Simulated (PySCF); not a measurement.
These are PBE0-D4/def2-TZVP // PBE0-D4/def2-SVP (PySCF) values and carry that method's errors. Isolated molecules, 0 K electronic values unless said otherwise. One relaxed conformer stands for a flexible species; it need not be the lowest. Excitations are Tamm–Dancoff values on a coarser integration grid. The basis has no diffuse functions, so Rydberg states are missing or too high.

Reference species: [In(F)3(NH3)] (neutral, multiplicity 1).

| Item | Result |
|---|---|
| HOMO | -10.03 eV |
| T1 excitation (TDA) | 6.07 eV |

Changed species: [In(F)3(pyridine)] (adduct with pyridine; the reference has adduct with NH3).

**Question.** Predict the effect on the HOMO and T1 excitation (TDA).

**Answer.** the HOMO increases by 1.04 eV, to -8.99 eV; the T1 excitation (TDA) drops by 1.77 eV, to 4.30 eV.
